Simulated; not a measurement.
C2H10O5Si2Zr⁻, that is (OMe)2Zr(OSiH2)2O with one electron more. Charge -1, multiplicity 2. Geometry PBE-D4/def2-SVP; atoms count from 1.

Cartesian coordinates in Å:
```
Zr 0.0201 0.1143 -0.4496
O -1.0252 -0.6303 -1.9715
C -2.1611 -1.0442 -2.6285
O 1.1450 1.4237 -1.4394
C 2.3021 2.0436 -1.8493
O -0.0537 -1.6184 0.6762
Si 0.0990 -2.0481 2.2503
O -0.1111 -0.7440 3.3022
Si -0.2638 0.8918 2.9100
O -0.0039 1.1857 1.3192
H -2.3626 -2.1390 -2.4852
H -2.0932 -0.8754 -3.7364
H -3.0834 -0.5055 -2.2828
H 2.4824 3.0101 -1.3084
H 3.2141 1.4125 -1.6816
H 2.2855 2.2915 -2.9442
H -0.9300 -3.0883 2.6437
H 1.4651 -2.6346 2.5480
H 0.7267 1.6375 3.7805
H -1.6519 1.3171 3.3466
```

In the def2 sets Zr takes a core potential; there is no spin–orbit coupling. The highest occupied level of the relaxed charge -1 doublet lies above zero (up to 0.09 eV). By energy differences its removal costs 0.15 eV (each at its own geometry, to the charge 0 singlet, at PBE0-D4/def2-TZVP); self-interaction error and the lack of diffuse functions both raise the level. No other spin state of charge -1 was run.

(1) Estimate the Mulliken populations from the PBE0/def2-TZVP orbitals of the program.

(2) Where does the spin sit?

(3) And the Mayer bond orders between bonded heavy atoms (over 0.3)?

Results:

(1) 
```json
{"atom": "Zr1", "charge (e)": "1.11", "spin (α − β)": "1.04", "d electrons": "2.02"}
{"atom": "O2", "charge (e)": "-0.57", "spin (α − β)": "-0.01", "d electrons": "–"}
{"atom": "C3", "charge (e)": "-0.16", "spin (α − β)": "-0.01", "d electrons": "–"}
{"atom": "O4", "charge (e)": "-0.57", "spin (α − β)": "-0.01", "d electrons": "–"}
{"atom": "C5", "charge (e)": "-0.16", "spin (α − β)": "-0.01", "d electrons": "–"}
{"atom": "O6", "charge (e)": "-0.63", "spin (α − β)": "-0.01", "d electrons": "–"}
{"atom": "Si7", "charge (e)": "0.52", "spin (α − β)": "0.00", "d electrons": "–"}
{"atom": "O8", "charge (e)": "-0.46", "spin (α − β)": "0.00", "d electrons": "–"}
{"atom": "Si9", "charge (e)": "0.52", "spin (α − β)": "0.00", "d electrons": "–"}
{"atom": "O10", "charge (e)": "-0.63", "spin (α − β)": "-0.01", "d electrons": "–"}
{"atom": "H11", "charge (e)": "0.09", "spin (α − β)": "0.00", "d electrons": "–"}
{"atom": "H12", "charge (e)": "0.08", "spin (α − β)": "0.00", "d electrons": "–"}
{"atom": "H13", "charge (e)": "0.08", "spin (α − β)": "0.01", "d electrons": "–"}
{"atom": "H14", "charge (e)": "0.09", "spin (α − β)": "0.00", "d electrons": "–"}
{"atom": "H15", "charge (e)": "0.08", "spin (α − β)": "0.01", "d electrons": "–"}
{"atom": "H16", "charge (e)": "0.08", "spin (α − β)": "0.00", "d electrons": "–"}
{"atom": "H17", "charge (e)": "-0.11", "spin (α − β)": "0.00", "d electrons": "–"}
{"atom": "H18", "charge (e)": "-0.12", "spin (α − β)": "0.00", "d electrons": "–"}
{"atom": "H19", "charge (e)": "-0.11", "spin (α − β)": "0.00", "d electrons": "–"}
{"atom": "H20", "charge (e)": "-0.12", "spin (α − β)": "0.00", "d electrons": "–"}
```
Mulliken values and Mayer orders depend strongly on the basis.

(2) Summed by element: Zr 1.04, O -0.04, C -0.02, Si 0.00, H 0.02, of 1 unpaired in all. Largest on single atoms: Zr1 1.04, C3 -0.01, C5 -0.01.

(3) Zr1–O2 0.83 (1.99 Å); Zr1–O4 0.83 (1.99 Å); Zr1–O6 0.68 (2.07 Å); Zr1–O10 0.68 (2.07 Å); O2–C3 1.07 (1.38 Å); O4–C5 1.07 (1.38 Å); O6–Si7 1.37 (1.64 Å); Si7–O8 1.12 (1.69 Å); O8–Si9 1.12 (1.69 Å); Si9–O10 1.37 (1.64 Å).
